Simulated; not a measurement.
All-electron atom: neutral lawrencium in [Rn] 5f14 7s2 7p1 (the NIST ground configuration). Method: Dirac Kohn-Sham, exchange-only PBE, spin-unpolarised, spherical densities, finite nucleus; open shells fill j = l - 1/2 first; Fermi nuclear charge, rms radius 5.95 fm (estimated from 0.836 A^(1/3) + 0.57 fm); computed with a radial shooting solver on a logarithmic mesh with Libxc functionals.

Normalised radial functions P(r) = r R(r) (large component), r in bohr:

```
   r/bohr * 6d3/2 (the largest magnitude, 0.588, reaches the edge; | marks zero)
 0.002559                             *
 0.004202                             *
   0.0069                             *
  0.01133                             *
  0.01861                             |*
  0.03056                             | *
  0.05018                             |    *
   0.0824                             |    *
   0.1353                            *|
   0.2222                     *       |
   0.3649                             |  *
   0.5992                             |          *
   0.9839                     *       |
    1.616  *                          |
    2.653   *                         |
    4.392               *             |
    7.212                        *    |
    11.84                            *|
```

6d3/2 (empty): eigenvalue -2.195 eV, 3 radial nodes at r = 0.130, 0.339, 0.838 bohr, <r> = 2.87 bohr, 90 % of the charge inside 4.71 bohr.

The run behind this took 0.3 s (wall time) on one thread (processor not recorded).
